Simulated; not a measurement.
Reactions of C2H7AlO2 (`C[O][Al]([CH3])[OH]`).

Isolated molecules relaxed with PBE0-D4/def2-TZVP; ΔE leaves out vibrations. CCSD(T)/CBS is the MP2 limit (def2-TZVPP, def2-QZVPP) plus CCSD(T) − MP2 in def2-TZVPP, frozen cores. This one scheme is used for every species. Double bonds are as drawn, so ΔE can hold a change between cis and trans. Functionals use def2-TZVPP. B3LYP here is the variant with VWN-RPA as its local correlation; programs differ in this. Open shells (•) are unrestricted, without spin–orbit coupling. def2 core potentials past Kr. For Br, In outer-core shells are correlated without core-valence functions, which leaves a few kJ/mol of doubt a bond. Scalar relativity is left out up to krypton. One conformer a species, not always the lowest.

```json
{"reaction": "`C[O][Al]([CH3])[OH]` → `[CH2]` (triplet) + `[CH3][Al]([OH])[OH]`", "CCSD(T)/CBS(def2) (kJ/mol)": "?"}
{"reaction": "`C[O][Al]([CH3])[OH]` + HBr → `C[O][Al]([OH])[Br]` + CH₄", "CCSD(T)/CBS(def2) (kJ/mol)": "-165"}
{"reaction": "`C[O][Al]([CH3])[OH]` → `C[O][AlH][O]C`", "CCSD(T)/CBS(def2) (kJ/mol)": "110"}
{"reaction": "`C[O][Al]([CH3])[OH]` + H–F → `C[O][Al]([CH3])[F]` + H₂O", "CCSD(T)/CBS(def2) (kJ/mol)": "-54"}
{"reaction": "`C[O][Al]([CH3])[OH]` + `[SiH3]S[SiH2]Cl` → `C[SiH2]S[SiH2]Cl` + `[CH3][Al]([OH])[OH]`", "CCSD(T)/CBS(def2) (kJ/mol)": "?"}
{"reaction": "`C[O][Al]([CH3])[OH]` + HCl → `C[O][Al]([OH])[Cl]` + CH₄", "CCSD(T)/CBS(def2) (kJ/mol)": "?"}
{"reaction": "`C[O][Al]([CH3])[OH]` + `C[NH][InH2]` → `C[N](C)[InH2]` + `[CH3][Al]([OH])[OH]`", "CCSD(T)/CBS(def2) (kJ/mol)": "-37"}
{"reaction": "`C[O][Al]([CH3])[OH]` + H₂O → `C[O][Al]([OH])[OH]` + CH₄", "CCSD(T)/CBS(def2) (kJ/mol)": "-134"}
{"reaction": "`C[O][Al]([CH3])[OH]` + `CC/C(F)=C\\F` → `C[CH2][Al]([CH3])[OH]` + `CO/C(F)=C/F`", "CCSD(T)/CBS(def2) (kJ/mol)": "181"}
{"reaction": "`C[O][Al]([CH3])[OH]` → `C[O][Al][OH]`• + `[CH3]`•", "CCSD(T)/CBS(def2) (kJ/mol)": "370"}
```

(1) Fill in the missing values. (Best estimate.)

Largest T1 diagnostic: 0.017, for `C[N](C)[InH2]`.

## Answers

(1) The calculation gave: `C[O][Al]([CH3])[OH]` → `[CH2]` (triplet) + `[CH3][Al]([OH])[OH]`: +373.2 kJ/mol; `C[O][Al]([CH3])[OH]` + `[SiH3]S[SiH2]Cl` → `C[SiH2]S[SiH2]Cl` + `[CH3][Al]([OH])[OH]`: -106.6 kJ/mol; `C[O][Al]([CH3])[OH]` + HCl → `C[O][Al]([OH])[Cl]` + CH₄: -163.4 kJ/mol.

Wall-clock times of runs on species here (2 to 14 atoms): PBE0-D4/def2-TZVPP single point (22 runs), 0.15 to 4.8 s each on 2 to 4 threads; CCSD(T)/def2-QZVPP single point (8 runs), 0.75 to 13 s each on 2 threads, plus one NVIDIA H100 GPU for one of the runs; MP2/def2-QZVPP single point (14 runs), 6.5 to 29 s each on 2 to 4 threads; PBE0-D4/def2-TZVP relaxation (22 runs), 0.65 to 68 s each on 2 to 4 threads; CCSD(T)/def2-TZVPP single point (22 runs), 0.25 s to 5.2 min each on 2 to 4 threads; PBE0-D4/def2-TZVP vibrational analysis (19 runs), 0.8 s to 2.5 min each on 2 to 4 threads. They ran on various AMD EPYC, Arm Neoverse and Intel Xeon processors (where recorded). Some hosts and some GPUs were shared, so the times are rough. The program was a development build.
